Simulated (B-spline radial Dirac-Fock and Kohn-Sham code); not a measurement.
## Dipole and non-dipole photoemission parameters of Cf 5d5/2

System: neutral californium in the configuration [Rn] 5f10 7s2; threshold 122.0 eV (tabulated edge). Model: Dirac-Hartree-Slater photoionisation with a Latter tail; cross sections with all multipoles, angular parameters from the dipole term and its interference with E2. Program: a B-spline atomic structure program.

Input of the calculation (task.json; shells as n, l, electrons):

```json
{"items": [{
  "Z": 98,
  "q": 0,
  "cfg": [[1, 0, 2], [2, 0, 2], [2, 1, 6], [3, 0, 2], [3, 1, 6], [3, 2, 10], [4, 0, 2], [4, 1, 6], [4, 2, 10], [4, 3, 14], [5, 0, 2], [5, 1, 6], [5, 2, 10], [5, 3, 10], [6, 0, 2], [6, 1, 6], [7, 0, 2]],
  "A": 251,
  "rrms": 5.8435,
  "do": "xps",
  "hv": [113.0, 192.0, 200, 216.0, 223.0, 250.0, 270.0, 300, 486.0, 870.0, 963.0, 1150.0, 1253.6, 1486.9, 1850.0, 2510.0, 2800.0, 3440.0, 4000, 5414.7, 5960.0, 6000, 6390.0, 7050.0, 7530.0, 7670.0, 9251.7, 10500.0, 11400.0, 12900.0],
  "edges": {"K": 134939.0, "L1": 26010.0, "L2": 25108.0, "L3": 19907.0, "M1": 6761.0, "M2": 6345.0, "M3": 5116.0, "M4": 4484.0, "M5": 4247.0, "N1": 1813.0, "N2": 1620.0, "N3": 1292.0, "N4": 991.0, "N5": 930.0, "N6": 538.0, "N7": 520.0, "O1": 416.0, "O2": 341.0, "O3": 245.0, "O4": 137.0, "O5": 122.0}
}]}
```

Command: `python xray2_run.py task.json out`

```
hν (eV)  σ (kb)       β       γ       δ
    192     571   1.818  -0.443   0.035
    200     472   1.788  -0.475   0.048
    216     338   1.575  -0.325   0.050
    223     298   1.427  -0.181   0.037
    250     205   0.659   0.444  -0.055
    270     173   0.087   0.624  -0.104
    300     154  -0.474   0.463  -0.101
    486     158  -0.062  -0.016   0.078
    870     117   0.839   0.266   0.032
    963     106   0.937   0.253   0.023
   1150       ?       ?       ?       ?
 1253.6    76.5   1.138   0.162   0.007
 1486.9    59.7   1.232   0.087   0.002
   1850    41.9   1.320   0.003   0.001
   2510    24.1   1.395  -0.046   0.008
   2800    19.4   1.410  -0.037   0.012
   3440    12.6   1.423   0.023   0.020
   4000    9.03   1.422   0.102   0.028
 5414.7    4.41   1.396   0.342   0.048
   5960    3.47   1.383   0.440   0.056
   6000    3.41   1.382   0.447   0.057
   6390    2.90   1.371   0.517   0.062
   7050    2.25   1.352   0.633   0.072
   7530    1.88   1.339   0.716   0.079
   7670    1.79   1.334   0.739   0.081
 9251.7    1.07   1.288   0.993   0.105
  10500   0.744   1.253   1.174   0.124
  11400   0.585   1.228   1.296   0.138
  12900   0.404   1.188   1.482   0.161
```

Q: Give the values at 1150 eV.

A: σ = 85.8 kb, β = 1.080, γ = 0.198, δ = 0.011.
